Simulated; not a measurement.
The numbers below are computed, except where a source is named.
H I, configuration 2p1 (not the ground configuration).

Code: a radial shooting solver on a logarithmic mesh with Libxc functionals. Model: scalar-relativistic Kohn-Sham, Wu-Cohen GGA, spin-polarised, spherical densities, finite nucleus; open shells are filled with parallel spins first; Gaussian nuclear charge, rms radius 0.8783 fm.

Energy parts (hartree):
| part | energy |
|---|---|
| total | -0.12663 |
| kinetic | 0.12299 |
| electron-nucleus | -0.24784 |
| Hartree | 0.09084 |
| exchange-correlation | -0.09261 |

Orbitals (lengths in bohr, moments of r in powers of bohr; <r^-3> diverges for s and p1/2; r(90%) holds 90 % of the orbital's charge):
orbital  occ.  eigenvalue (hartree)  r(90%)   <r^-3>    <r>
2p up       1              -0.06332    7.91  0.03888  5.000

The highest occupied level is 2p up at -1.723 eV. Summed over all electrons, <r^2> = 29.90 bohr^2, which gives a Langevin (diamagnetic) susceptibility term of -23.7 x 10^-6 cm^3/mol.

The run behind this took 0.03 s of wall time on one thread (processor not recorded).
